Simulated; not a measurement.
One change: `[OH][Zr]([OH])([Cl])[c]1ccccc1` becomes `FCc1ccccc1`.

PBE0-D4/def2-TZVP geometries, multiplicity 1. Each molecule was computed in one conformer, which needn't be the lowest.

Elements past krypton have def2 core potentials.

```tsv
property	`[OH][Zr]([OH])([Cl])[c]1ccccc1`
HOMO energy (B3LYP/def2-TZVPP) / eV	-7.00
size of the dipole moment (B3LYP/def2-TZVPP) / D	3.21
HOMO energy (PBE0/def2-TZVPP) / eV	-7.24
LUMO energy (PBE/def2-TZVPP) / eV	-2.20
size of the dipole moment (PBE/def2-TZVPP) / D	3.20
size of the dipole moment (ωB97M-V/def2-TZVPP) / D	3.29
```

**Question.** Give the same properties after the change, and the shifts. (An estimate is asked.)

**Answer.** Computed: 
```
                                          property  `FCc1ccccc1`  shift
               HOMO energy (B3LYP/def2-TZVPP) / eV         -6.98   0.02
  size of the dipole moment (B3LYP/def2-TZVPP) / D          1.57  -1.64
                HOMO energy (PBE0/def2-TZVPP) / eV         -7.19   0.05
                 LUMO energy (PBE/def2-TZVPP) / eV         -1.29   0.91
    size of the dipole moment (PBE/def2-TZVPP) / D          1.44  -1.76
size of the dipole moment (ωB97M-V/def2-TZVPP) / D          1.56  -1.73
```

With PBE0 the HOMO rises by 0.05 eV and the LUMO rises by 1.02 eV, so the gap widens by about 0.97 eV. PBE moves the HOMO by -0.03 eV and ωB97M-V by -0.01 eV. Dipoles are sizes alone; their direction can turn.

B3LYP here is the variant with VWN-RPA as its local correlation; programs differ in this.

Positive LUMOs are unbound, so they and the gaps depend on the basis.

Wall-clock times of runs on species here (15 to 17 atoms): PBE0-D4/def2-TZVPP single point (2 runs), 6.5 to 12 s each on 4 threads, plus one NVIDIA H100 GPU for one of the runs; PBE0-D4/def2-TZVP vibrational analysis, 10 min on 4 threads. The processor was Arm Neoverse V1 (where recorded). Some hosts and some GPUs were shared with other jobs. The program was a development build.
